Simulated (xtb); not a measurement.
CH5Ge2N, SMILES [CH]1=[N][GeH2][GeH2]1. All values are semi-empirical tight-binding results from xtb (GFN2-xTB unless named), good for trends rather than for accurate numbers. Geometry optimised at GFN2-xTB. This is a generated structure with no PubChem entry under its InChIKey; it may be hypothetical.

For metal compounds this method's bond lengths and energies can be far off.

Computed properties:
The point group as xtb finds it is Cs, the orbital gap comes out as 2.56 eV and the zero-point energy is 27.2 kcal/mol. The G − E(el) at 298.15 K (modified RRHO) is 6.8 kcal/mol.
